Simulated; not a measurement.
An input meant for pentafluorobenzenesulfonate, `O=S(=O)([O-])c1c(F)c(F)c(F)c(F)c1F` (charge -1, singlet; scaled by 1.25).

```yaml
crystal:
  periodic: [false, false, false]
  atoms:
    - {symbol: O, position_ang: [3.573244, 1.165894, -1.326706]}
    - {symbol: S, position_ang: [3.207089, -0.107667, -0.013379]}
    - {symbol: O, position_ang: [3.677960, -1.856100, -0.441194]}
    - {symbol: O, position_ang: [3.561331, 0.411427, 1.743283]}
    - {symbol: C, position_ang: [0.837416, -0.099177, -0.020671]}
    - {symbol: C, position_ang: [-0.162262, -1.494375, -0.368876]}
    - {symbol: F, position_ang: [0.478793, -2.998148, -0.736976]}
    - {symbol: C, position_ang: [-1.920295, -1.392475, -0.351177]}
    - {symbol: F, position_ang: [-2.863257, -2.748465, -0.689416]}
    - {symbol: C, position_ang: [-2.705247, 0.127808, 0.020285]}
    - {symbol: F, position_ang: [-4.384474, 0.235077, 0.039661]}
    - {symbol: C, position_ang: [-1.726401, 1.540972, 0.372764]}
    - {symbol: F, position_ang: [-2.485541, 3.002741, 0.729831]}
    - {symbol: C, position_ang: [0.023227, 1.410963, 0.348090]}
    - {symbol: F, position_ang: [0.888405, 2.801537, 0.694482]}
basis:
  gaussian: {orbitals: pcseg-2, final_grid: {core_spheres: 1, valence_spheres: 1, degree: 3}}
total_charge: -1
hamiltonian: {xc: {name: PBE}}
scf: {omitted_lower_state_checks: [starts]}
output: {forces: true}
```

```sh
$ dft run in.yaml --threads 4 --pin off --events-out ev --progress --plain --max-ram 6963MiB
```

Shortened log:

```
Functional definition: PBE
2447 factors; their error is unknown
mean field evaluation 1: about -36720.7377 eV, gradient 1.0e2 eV
mean field evaluation 2: about -36023.5933 eV, gradient 3.1e2 eV
mean field evaluation 4: about -36443.1490 eV, gradient 2.3e2 eV
mean field evaluation 8: about -36634.1683 eV, gradient 4.4e2 eV
mean field evaluation 16: about -36986.6741 eV, gradient 5.5e-3 eV
mean field evaluation 32: about -37313.0112 eV, gradient 4.6e-1 eV
a density is far from that of the atoms, so the factors are made again for it
3887 factors; integrals over basis functions are off by at most 3.0e-4 eV
mean field evaluation 64: about -36634.1354 eV, gradient 4.4e2 eV
mean field evaluation 96: about -37312.7114 eV, gradient 1.8e-5 eV
mean field -37312.71138759 eV, -1371.2168520299 hartree, gradient 3.3e-6 eV, S^2 0.000000; 0 other end points of the search recorded, 0 dependent functions left out
reference -37312.71161565 eV, -1371.2168604109 hartree; 61, 61 occupied and 393, 393 virtual orbitals, 3887 factors
Total energy: -37312.71161565 eV, -1371.2168604109 hartree
Atom 0 at     3.573244     1.165894    -1.326706 Å, force   -43.322022    39.294473    62.461287 eV/Å
Atom 1 at     3.207089    -0.107667    -0.013379 Å, force   132.525321  -177.368329   -42.861685 eV/Å
Atom 2 at     3.677960    -1.856100    -0.441194 Å, force   -17.213852    17.065534     4.106932 eV/Å
Atom 3 at     3.561331     0.411427     1.743283 Å, force   -43.382780    63.122779   -37.891719 eV/Å
Atom 4 at     0.837416    -0.099177    -0.020671 Å, force   -31.762528     1.368389     0.179389 eV/Å
Atom 5 at    -0.162262    -1.494375    -0.368876 Å, force   -69.018515  -151.423551   -37.615662 eV/Å
Atom 6 at     0.478793    -2.998148    -0.736976 Å, force    11.759737   144.537175    35.791467 eV/Å
Atom 7 at    -1.920295    -1.392475    -0.351177 Å, force   -94.787236  -113.501908   -28.360884 eV/Å
Atom 8 at    -2.863257    -2.748465    -0.689416 Å, force   138.145402   109.375043    27.652277 eV/Å
Atom 9 at    -2.705247     0.127808     0.020285 Å, force   483.736165    45.917682    13.235061 eV/Å
Atom 10 at    -4.384474     0.235077     0.039661 Å, force  -510.835893   -24.455517    -8.039874 eV/Å
Atom 11 at    -1.726401     1.540972     0.372764 Å, force   -10.025299   161.336001    39.631246 eV/Å
Atom 12 at    -2.485541     3.002741     0.729831 Å, force    81.269372  -127.777600   -31.172558 eV/Å
Atom 13 at     0.023227     1.410963     0.348090 Å, force    73.088907   146.302247    36.375244 eV/Å
Atom 14 at     0.888405     2.801537     0.694482 Å, force  -100.176778  -133.792417   -33.490522 eV/Å
Dipole moment:    -0.234465    -0.240027    -0.059938 e Å
Checks for a lower state left out: starts
```

**Question.** What is wrong with this run?

**Answer.** The integration grid is far too coarse. Self-consistency was reached. The result belongs to that input, not to the species as meant. The highest occupied level of an anion often lies above zero with these methods, and sets without diffuse functions describe the outer electron poorly.

Time and hardware: the calculation behind this (15 atoms in its input) needed 88 s of wall time on 4 threads of Arm Neoverse V1. The host was shared with other jobs. The program was a development build.
